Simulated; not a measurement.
Neutral carbon, 6 electrons, occupied as [He] 2s2 2p2. All-electron calculation, scalar-relativistic Kohn-Sham, r2SCAN, spin-polarised, spherical densities, finite nucleus; open shells are filled with parallel spins first; meta-GGA in the generalised Kohn-Sham scheme; Fermi nuclear charge, rms radius 2.4702 fm. Program: a radial shooting solver on a logarithmic mesh with Libxc functionals.

Normalised radial functions P(r) = r R(r), r in bohr:

| r | 1s down |
|---|---|
| 0.01974 | 0.4873 |
| 0.02208 | 0.5374 |
| 0.0245 | 0.5877 |
| 0.02741 | 0.6460 |
| 0.03041 | 0.7040 |
| 0.03374 | 0.7657 |
| 0.03774 | 0.8361 |
| 0.04188 | 0.9051 |
| 0.04684 | 0.9828 |
| 0.05198 | 1.0577 |
| 0.05767 | 1.1345 |
| 0.06451 | 1.2184 |
| 0.07158 | 1.2965 |
| 0.08006 | 1.3792 |
| 0.08884 | 1.4532 |
| 0.09857 | 1.5227 |
| 0.1103 | 1.5904 |
| 0.1223 | 1.6444 |
| 0.1368 | 1.6905 |
| 0.1518 | 1.7195 |
| 0.1698 | 1.7336 |
| 0.1884 | 1.7286 |
| 0.2091 | 1.7045 |
| 0.2339 | 1.6559 |
| 0.2595 | 1.5894 |
| 0.2903 | 1.4953 |
| 0.3221 | 1.3887 |
| 0.3574 | 1.2661 |
| 0.3997 | 1.1203 |
| 0.4435 | 0.9769 |
| 0.4961 | 0.8196 |
| 0.5505 | 0.6766 |
| 0.6157 | 0.5320 |
| 0.6832 | 0.4110 |
| 0.7581 | 0.3057 |
| 0.8479 | 0.2126 |
| 0.9409 | 0.1469 |
| 1.052 | 0.0943 |
| 1.168 | 0.0588 |
| 1.296 | 0.0344 |
| 1.449 | 0.0180 |
| 1.608 | 0.0091 |
| 1.799 | 0.0040 |
| 1.996 | 0.0017 |
| 2.215 | 0.0007 |
| 2.477 | 0.0002 |
| 2.748 | 0.0001 |
| 3.074 | 0.0000 |
| 3.411 | 0.0000 |
| 3.815 | 0.0000 |
| 4.234 | 0.0000 |
| 4.697 | 0.0000 |
| 5.254 | 0.0000 |
| 5.83 | 0.0000 |
| 6.521 | 0.0000 |
| 7.236 | 0.0000 |

1s down: eigenvalue -276.17 eV, 0 radial nodes, <r> = 0.269 bohr, 90 % of the charge inside 0.482 bohr.

Timing: the run behind this took 0.14 s (wall time) on one thread (processor not recorded).
